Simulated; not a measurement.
Reactions of CH3BS (`BC=S`).

Program: an electronic-structure code. Geometries: PBE0-D4/def2-TZVP. ΔE: electronic, gas phase. CBS: MP2 limit from def2 TZ/QZ plus the TZ coupled-cluster correction, frozen cores. Small cases extrapolate CCSD(T) itself. DFT in def2-TZVPP. Open shells (•) are unrestricted, without spin–orbit coupling. Spin–orbit coupling would lower the free atoms: a little for B, C, S. For Ge outer-core shells are correlated without core-valence functions, so the limit isn't a true one: a few kJ/mol of doubt a bond, and 10 to 20 or more in all where bonds break to atoms. Scalar relativity is left out up to krypton. One conformer a species, not always the lowest. Close contacts that the SMILES don't draw, and that count in the energies: S···B 2.17 Å in `BC=S`.

| reaction | r2SCAN-D4 (kJ/mol) | CCSD/CBS(def2) (kJ/mol) | HF/CBS(def2) (kJ/mol) |
| --- | --- | --- | --- |
| `BC=S` + `CCSCS` → `S=CBS` + `CCSC` | -138 | -145 | -152 |
| `BC=S` + `FC1C=C1` → `BC1(F)C=C1` + `C=S` | 28 | 7 | -12 |
| `BC=S` + `CNCCN` → `BNCCN` + `CC=S` | -175 | -189 | -206 |
| `BC=S` + `C[SiH](O)Cl` → `C[SiH](Cl)OC=S` + BH₃ | 69 | 62 | 27 |
| `BC=S` + `[NH2][AlH2]` → `B[NH][AlH2]` + `C=S` | -81 | -105 | -131 |
| `BC=S` + `N=C=N` → `BN=C=N` + `C=S` | -76 | -93 | -122 |
| `BC=S` + `[OH][GeH3]` → `B[O][GeH3]` + `C=S` | -101 | -124 | -155 |
| `BC=S` + `CCS` → `CCSC=S` + BH₃ | 28 | 27 | 12 |
| `BC=S` → `B1CS1` | -108 | -111 | -110 |
| `BC=S` → B• + C• + 3 H• + S• | 2129 | 2039 | 1522 |

Give the CCSD(T)/CBS values in the same order. (Estimate.)

The calculation gave: -142, 12, -184, 67, -99, -86, -118, 28, -107, 2088 kJ/mol.

Largest T1 diagnostic: 0.021, for `BC=S`.

Extrapolated directly: `BC=S` → `B1CS1`; `BC=S` → B• + C• + 3 H• + S•.

Wall times of runs on species here (4 to 15 atoms): PBE0-D4/def2-TZVPP single point (22 runs), 0.4 to 6 s each; PBE0-D4/def2-TZVP vibrational analysis (17 runs), 3.5 s to 2.6 min each. They ran on 2 to 4 threads of various AMD EPYC, Arm Neoverse and Intel Xeon processors (where recorded). Some hosts were shared, and the program was a development build.
